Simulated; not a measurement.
Reactions of C3H10HfOS3, SMILES `C[S][Hf]([OH])([S]C)[S]C`.

Gas-phase electronic energies from the program, PBE0-D4/def2-TZVP geometries. CBS: MP2 limit from def2 TZ/QZ plus the TZ coupled-cluster correction, frozen cores. This one scheme is used for every species. def2 core potentials past Kr. For Ge, Hf outer-core shells are correlated without core-valence functions, which leaves a few kJ/mol of doubt a bond. Scalar relativity is left out up to krypton. Each species was taken in one conformer, which may not be the lowest. Close contacts that the SMILES don't draw, and that count in the energies: H···Hf 2.72 Å in `C[S][Hf]([Cl])([S]C)[S]C`; H···Hf 2.72 Å in `C[S][Hf]([S]C)([S]C)[S]C`.

```csv
reaction,CCSD/CBS(def2) (kJ/mol),CCSD(T)/CBS(def2) (kJ/mol)
`C[S][Hf]([OH])([S]C)[S]C` + HCl → `C[S][Hf]([Cl])([S]C)[S]C` + H₂O,-35,-39
`C[S][Hf]([OH])([S]C)[S]C` + H–F → `C[S][Hf]([F])([S]C)[S]C` + H₂O,-35,-35
`C[S][Hf]([OH])([S]C)[S]C` + `C[SiH2]N[SiH2]Cl` → `C[S][Hf]([Cl])([S]C)[S]C` + `C[SiH2]N[SiH2]O`,-30,-32
`C[S][Hf]([OH])([S]C)[S]C` + CH₃SH → `C[S][Hf]([S]C)([S]C)[S]C` + H₂O,51,42
`C[S][Hf]([OH])([S]C)[S]C` + `O[Si](O)(F)S` → `C[S][Hf]([F])([S]C)[S]C` + `O[Si](O)(O)S`,4,3
`C[S][Hf]([OH])([S]C)[S]C` + `C[S][Ge][F]` → `C[S][Hf]([S]C)([S]C)[S]C` + `[OH][Ge][F]`,48,43
```

Largest T1 diagnostic: 0.015, for `C[S][Hf]([F])([S]C)[S]C`.

Wall-clock times of runs on species here: PBE0-D4/def2-TZVP vibrational analysis (10 runs), 0.8 s to 4.1 min each. They ran on 2 to 4 threads of various Arm Neoverse and Intel Xeon processors (where recorded). Some shared hosts; development build.
